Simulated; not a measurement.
Redistribution: CBr3Cl + CH2FI → CBr3F + CH2ClI

Species: CBr3Cl (tribromochloromethane) `ClC(Br)(Br)Br`, singlet; CH2FI (fluoroiodomethane) `FCI`, singlet; CBr3F (tribromofluoromethane) `FC(Br)(Br)Br`, singlet; CH2ClI (chloroiodomethane) `ClCI`, singlet. The partners trade Cl for F; both sit on C, so the bond types are kept.

Shapes, held fixed at every level: PBE0-D4/def2-TZVP. Programs: an electronic-structure code. The zero-point and thermal change to 298 K, harmonic and unscaled (PBE0-D4/def2-TZVP), is -0.4 kJ/mol.

```
              level                    kind  ΔH(298 K) (kJ/mol)  less CCSD(T)/def2-TZVPP
      HF/def2-TZVPP            Hartree–Fock               -34.4                     -7.9
B3LYP-D4/def2-TZVPP           global hybrid               -28.0                     -1.5
BHLYP-D4/def2-TZVPP           global hybrid               -28.7                     -2.2
 wB97X-V/def2-TZVPP  range-separated hybrid               -30.8                     -4.3
  B2PLYP/def2-TZVPP           double hybrid               -28.3                     -1.8
       MP2/def2-SVP     perturbation theory               -22.6                     +3.9
      CCSD/def2-SVP   coupled cluster or CI               -26.5                      0.0
 CCSD(T)/def2-TZVPP   coupled cluster or CI               -26.5                      0.0
```

The highest level, CCSD(T)/def2-TZVPP, gives ΔH(298 K) = -26.5 kJ/mol; the levels span -34.4 to -22.6. The column of differences is taken from that level and isn't an error. No measured value is set beside it here. For atoms past krypton def2 sets carry core potentials with scalar relativity. Relativity is left out for Br unless named. Correlated rows may include outer-core shells of Br, I, which these sets cover unevenly.

Time and hardware: 28 timed runs behind this (inputs of 5 atoms) took 0.75 s to 3.2 min of wall time each (median 6.3 s), on 2 to 4 threads of various AMD EPYC and Arm Neoverse processors (where recorded), plus one NVIDIA H100 GPU for 3 of the runs. Some hosts and some GPUs were shared, so the times are rough. The program was a development build.
